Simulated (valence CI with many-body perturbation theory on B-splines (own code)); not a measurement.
**Md⁸⁶⁺: magnetic and hyperfine properties of the levels**

Computed by relativistic CI+MBPT: five valence electrons over a frozen Dirac-Fock core [Ne], radial functions for each j: 11 s, 11 p, 10 d, 8 f, 5 g, 2 h, with the one-electron correlation potential Σ1, the two-electron term Σ2, the three-electron term Σ3, Breit, model QED; selected CI, second order for the rest, scaled by the run's own slope (own B-spline code, finite nucleus).

No measured spectrum was set against this ion. As an estimate, large intervals hold to a few tenths of a per cent, small ones and those within an open d or f shell to about a per cent. Among the levels kept, up to 3500 cm⁻¹ of a level comes from second order outside the variational space, and about a tenth of that is noise between levels of different J, which matters for small intervals.

A/g_I is the dipole constant over the nuclear g factor μ/I (μ in nuclear magnetons, uniformly magnetised nucleus), B/Q the quadrupole constant per barn. Both hold the static response of the core; the bare values leave it out. Large factors of s and p1/2 electrons are usually good to 5 to 10 %; those of open d and f shells near neutrality can be off by tens of per cent, and small factors of p3/2, d and f electrons come from cancelling terms and can be off by a factor of two or in sign, in half-filled shells by more. B is blank for J = 1/2, where it vanishes, and for nearly pure S terms. Energies count from the lowest level.

Levels are named by their leading jj configuration (3d3/2^4 stands for four electrons in 3d with j = 3/2), which in mixed levels can hold well under half, so a name can repeat and another be missing. Letters in brackets count levels of one name in rising energy.

```csv
Level,E (Ry),g,A/g_I (MHz),A/g_I bare,B/Q (MHz/b),B/Q bare
(3s^2 3p1/2^2 3p3/2) J=3/2,0.00,1.313,640000,634000,1400000,1390000
(3s^2 3p1/2^2 3d3/2) J=3/2,25.34,0.769,346000,360000,256000,262000
(3s^2 3p1/2^2 3d5/2) J=5/2,51.89,1.177,129000,136000,231000,233000
(3s^2 3p1/2 3p3/2^2) J=3/2,122.18,1.443,-1660000,-1630000,43000,42500
(3s^2 3p1/2 3p3/2^2) J=5/2,123.32,1.171,2950000,2910000,-1340,-1310
(3s^2 3p1/2 3p3/2^2) J=1/2,125.07,0.625,1.22e+07,1.20e+07,,
(3s 3p1/2^2 3p3/2^2) J=5/2,143.91,1.420,6480000,6380000,141000,139000
(3s^2 3p1/2 3p3/2 3d3/2) J=3/2 [a],146.15,1.081,-3040000,-2980000,-191000,-188000
(3s 3p1/2^2 3p3/2^2) J=1/2,147.01,1.358,2.29e+07,2.25e+07,,
(3s^2 3p1/2 3p3/2 3d3/2) J=5/2 [a],147.03,0.956,2200000,2180000,-89600,-85000
(3s^2 3p1/2 3p3/2 3d3/2) J=1/2 [a],147.62,0.782,7470000,7360000,,
(3s^2 3p1/2 3p3/2 3d3/2) J=3/2 [b],147.81,0.937,1910000,1900000,-648000,-643000
(3s^2 3p1/2 3p3/2 3d3/2) J=7/2,148.25,0.989,2160000,2140000,1640000,1630000
(3s^2 3p1/2 3p3/2 3d3/2) J=5/2 [b],151.93,1.126,-206000,-192000,1470000,1460000
(3s^2 3p1/2 3p3/2 3d3/2) J=1/2 [b],153.58,1.663,1.00e+07,9860000,,
(3s^2 3p1/2 3p3/2 3d3/2) J=3/2 [c],154.09,1.186,-1940000,-1890000,60600,57600
(3s 3p1/2^2 3p3/2 3d3/2) J=5/2 [a],168.90,1.217,5350000,5270000,427000,421000
(3s 3p1/2^2 3p3/2 3d3/2) J=3/2 [a],169.07,1.185,1580000,1560000,69400,64800
(3s 3p1/2^2 3p3/2 3d3/2) J=1/2 [a],169.44,2.227,1.60e+07,1.57e+07,,
(3s 3p1/2^2 3p3/2 3d3/2) J=7/2,170.16,1.190,4930000,4860000,1620000,1610000
(3s 3p1/2^2 3p3/2 3d3/2) J=3/2 [b],171.77,1.011,3400000,3360000,-661000,-654000
(3s^2 3p1/2 3d3/2^2) J=5/2,172.02,0.796,232000,246000,477000,476000
(3s^2 3p1/2 3p3/2 3d5/2) J=7/2 [a],172.07,1.290,-988000,-966000,1510000,1500000
(3s 3p1/2^2 3p3/2 3d3/2) J=1/2 [b],173.24,0.536,6160000,6080000,,
(3s^2 3p1/2 3p3/2 3d5/2) J=9/2,173.35,1.160,1640000,1620000,1620000,1610000
(3s^2 3p1/2 3p3/2 3d5/2) J=3/2 [a],173.60,1.301,-2200000,-2160000,-555000,-548000
(3s^2 3p1/2 3p3/2 3d5/2) J=5/2 [a],173.98,1.087,2320000,2300000,-1000000,-993000
(3s 3p1/2^2 3p3/2 3d3/2) J=5/2 [b],174.98,0.860,-152000,-133000,588000,587000
(3s^2 3p1/2 3p3/2 3d5/2) J=5/2 [b],175.63,1.283,-1080000,-1060000,-56000,-53400
(3s^2 3p1/2 3p3/2 3d5/2) J=7/2 [b],176.08,1.123,1970000,1950000,-134000,-129000
(3s^2 3p1/2 3p3/2 3d5/2) J=3/2 [b],177.08,0.926,3840000,3800000,134000,134000
(3s^2 3p1/2 3p3/2 3d5/2) J=1/2,177.34,1.215,-4080000,-4000000,,
(3s^2 3p1/2 3d3/2^2) J=1/2,179.31,0.624,1.17e+07,1.15e+07,,
(3s^2 3p1/2 3d3/2^2) J=3/2,179.96,0.805,-1920000,-1870000,-133000,-131000
(3s 3p1/2^2 3p3/2 3d5/2) J=9/2,193.74,1.312,3810000,3760000,1610000,1600000
(3s 3p1/2^2 3d3/2^2) J=3/2,195.07,0.498,-5920000,-5810000,4040,4350
(3s 3p1/2^2 3p3/2 3d5/2) J=5/2,195.74,1.342,5920000,5830000,-779000,-770000
(3s 3p1/2^2 3d3/2^2) J=5/2,196.23,1.022,6590000,6490000,-120,-249
(3s 3p1/2^2 3p3/2 3d5/2) J=7/2 [a],196.48,1.258,2470000,2440000,651000,648000
(3s 3p1/2^2 3p3/2 3d5/2) J=3/2 [a],196.97,1.100,-4000000,-3910000,-771000,-764000
```

Timing: the run behind this took 2.5 min of wall time on one thread of Arm Neoverse V1. The host was shared with other jobs, which can slow a run.
